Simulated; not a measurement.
The gradient vanishes at this geometry of C2H8Si, reached from a start meant as SiH2(Me)2.

```xyz
11

Si    -1.4007    -0.1075     0.4220
C      1.3402     0.4550    -0.1137
C      0.2003    -0.4917    -0.4779
H      0.4768    -1.5277    -0.2547
H      0.0030    -0.4570    -1.5547
H      1.0893     1.4916    -0.3536
H      2.2576     0.2059    -0.6529
H      1.5659     0.4144     0.9551
H     -2.4775    -1.0574     0.0299
H     -1.8531     1.2757     0.1057
H     -1.2017    -0.2013     1.8950
```
Charge 0, spin multiplicity 1.

A frequency calculation with PBE0-D3(BJ)/def2-TZVP, restricted follows. What does it show?

Minimum, but of the isomer ethylsilane (SMILES CC[SiH3]; Cs), not of SiH2(Me)2. Modes (cm⁻¹): 142, 215, 227, 510, 601, 700, 764, 928, 946, 949, 987, 993, 1056, 1260, 1262, 1408, 1446, 1493, 1498, 2213, 2215, 2219, 3044, 3046, 3086, 3113, 3119. The finite-difference Hessian keeps the D3 coordination weights fixed. Another start of this set ends 12.5 kcal/mol lower at this level (the intended structure, SMILES C[SiH2]C; C2v).
